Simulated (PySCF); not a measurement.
Magnetisability: `C#C[C@@]1(C#N)C=C[C@H]1F`, C₇H₄FN

Cartesian coordinates in Å; atom numbers follow the order of the lines, from 1:
```xyz
13

C     1.962    0.932    1.547
C     1.221    0.493    0.716
C     0.319   -0.038   -0.281
C     0.942   -0.018   -1.584
N     1.416   -0.009   -2.623
C    -0.370   -1.350    0.079
C    -1.589   -0.826    0.128
C    -1.144    0.558   -0.264
F    -1.356    1.544    0.653
H     2.610    1.319    2.275
H     0.050   -2.328    0.217
H    -2.567   -1.207    0.351
H    -1.497    0.932   -1.231
```

Computed with PySCF, GIAO PW91/pcseg-1 magnetisability, rotational g tensor and spin-rotation constants, non-relativistic, gas phase. Geometry: GFN2-xTB.

Problem. How diamagnetic is it, and how anisotropic?

Solution. Isotropic -1064 × 10⁻³⁰ J/T², or -64.1 × 10⁻⁶ cm³/mol; principal values -1208, -1026, -957 × 10⁻³⁰ J/T², anisotropy 225 × 10⁻³⁰ J/T² (root of half the summed squared differences of the principal values). The susceptibility is in cgs units.

Problem. Split it along the inertial axes a, b, c into diamagnetic and paramagnetic parts about the centre of mass, with the quadrupole moment.

Solution. 
```csv
axis,χ (10⁻⁶ cm³/mol),diamagnetic (10⁻⁶ cm³/mol),paramagnetic (10⁻⁶ cm³/mol),summed x² of all electrons (Å²),quadrupole Θ (D Å)
a,-67.1,-665.9,598.8,126.6,-14.97
b,-66.3,-758.1,691.8,104.9,+11.52
c,-58.7,-982.3,923.5,52.1,+3.45
```
Anisotropies 2χaa − χbb − χcc = -9.2 and 2χbb − χaa − χcc = -6.8 × 10⁻⁶ cm³/mol. Θ is traceless in Buckingham's convention.

Problem. And the rotational g tensor?

Solution. 
| axis | rotational constant (GHz) | g | nuclear part | electronic part |
| --- | --- | --- | --- | --- |
| a | 2.0368 | -0.0143 | 0.5587 | -0.5730 |
| b | 1.6737 | -0.0246 | 0.5193 | -0.5439 |
| c | 1.2689 | -0.0204 | 0.5302 | -0.5505 |

Asymmetric top; isotopes 12C, 19F, 1H, 14N; no vibrational averaging.

Run time: the PySCF run behind this (13 atoms in its input) took 47 s of wall time on one thread of Arm Neoverse N1, with a peak memory of 0.47 GiB. The host was shared with other jobs.
